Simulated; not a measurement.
Cost and result up the ladder for GaCl2(CN) (GaCNCl₂) (5 atoms). Charge 0, multiplicity 1. Geometry: PBE-D4/def2-SVP.

```xyz
5

Ga    0.297    0.067   -0.491
Cl    1.156    1.959   -0.972
Cl    0.538   -1.579   -1.826
C    -0.693   -0.156    1.146
N    -1.298   -0.291    2.143
```

The program on 4 threads of Intel Xeon Platinum 8488C on a shared host. Times are rough, and most runs start from the orbitals of an earlier one. ωB97M-V/def2-TZVP serves as the yardstick here, not as an exact answer. Differences are given only for rows in sets of like size (and for xTB, whose basis is part of the method), since another set adds its own error. Binding counts from free atoms at the same level (Ga doublet, Cl doublet, C triplet, N quartet; other spins of the atoms weren't run), without zero-point energy or a counterpoise term.

The 6-31G sets use Cartesian d functions. B3LYP takes the VWN-RPA correlation. Correlated methods freeze 21 core orbitals; core or outer-core shells of Ga are correlated, in sets that lack core-valence functions.

Correlated methods converge slowly with the basis.

```tsv
level	functions	binding energy per atom (eV)	difference from ωB97M-V/def2-TZVP (eV)
CAM-B3LYP-D4/def2-TZVP	184	3.84	-0.06
B97M-V/def2-TZVP	184	3.92	0.02
RPA@PBE/def2-TZVP	184	3.53	-0.37
PBE-D4/def2-SVP	96	4.09	–
r2SCAN-D4/def2-TZVP	184	3.91	0.01
HF/def2-TZVP	184	2.59	-1.31
HF/6-31G	73	2.15	–
r2SCANh-D4/def2-TZVP	184	3.85	-0.05
r2SCAN0-D4/def2-TZVP	184	3.77	-0.13
MP2/def2-TZVP	184	4.02	0.12
PBE0-D4/def2-TZVP (with forces)	184	3.91	0.01
PBE0-D4/def2-SVP	96	3.93	–
B3LYP-D4/6-31G	73	3.57	–
ωB97M-V/def2-TZVP	184	3.90	0.00
```

Q: Estimate how long each takes.

A: HF/6-31G 0.35 s; PBE-D4/def2-SVP 0.4 s; B3LYP-D4/6-31G 0.5 s; PBE0-D4/def2-SVP 0.65 s; HF/def2-TZVP 0.95 s; MP2/def2-TZVP 1.2 s; r2SCAN-D4/def2-TZVP 1.4 s; CAM-B3LYP-D4/def2-TZVP 1.4 s; RPA@PBE/def2-TZVP 1.5 s; PBE0-D4/def2-TZVP (with forces) 1.7 s; r2SCANh-D4/def2-TZVP 1.8 s; r2SCAN0-D4/def2-TZVP 1.8 s; B97M-V/def2-TZVP 2.1 s; ωB97M-V/def2-TZVP 2.8 s. On shared hardware such times vary by a factor of up to 3.
